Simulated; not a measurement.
Gas-phase electronic energies from the program, PBE0-D4/def2-TZVP geometries. CCSD(T)/CBS is the MP2 limit (def2-TZVPP, def2-QZVPP) plus CCSD(T) − MP2 in def2-TZVPP, frozen cores. This one scheme is used for every species. DFT in def2-TZVPP. Each species was taken in one conformer, which may not be the lowest. Close contacts that the SMILES don't draw, and that count in the energies: Cl···Al 2.53 Å in `[AlH2][SiH2][SiH2]Cl`.

Consider the silylene formation by 1,1-elimination: `[AlH2][SiH2][SiH2]Cl` → `[AlH2][SiH2]Cl` + `[SiH2]`.

| species | BHLYP-D4 energy (Eh) |
| --- | --- |
| `[AlH2][SiH2][SiH2]Cl` | -1285.30804 |
| `[AlH2][SiH2]Cl` | -994.58767 |
| `[SiH2]` | -290.61665 |

(1) Work out ΔE.

Largest T1 diagnostic among the species: 0.014.

Results:

(1) ΔE = (-994.58767) + (-290.61665) − (-1285.30804) = 0.10372 Eh = +2.82 eV. CCSD(T)/CBS gives +2.84 eV.

In def2-TZVPP, CCSD(T) changes the Hartree–Fock value by +0.46 eV (the triples alone add +0.10 eV) and MP2 changes it by +0.64 eV. At CCSD(T), def2-SVP lies −0.11 eV from the extrapolated value and def2-TZVPP −0.07 eV. From PBE to PBE0 (25 % exact exchange), in def2-TZVPP and without D4, ΔE moves by +0.06 eV.

Wall-clock times of runs on species here (3 to 10 atoms): CCSD(T)/def2-SVP single point (3 runs), 0.15 to 3.3 s each; PBE0-D4/def2-TZVP vibrational analysis (3 runs), 0.9 s to 3.6 min each. They ran on 2 threads of Arm Neoverse V1 or Arm Neoverse V2 (where recorded). Some hosts were shared with other jobs. The program was a development build.
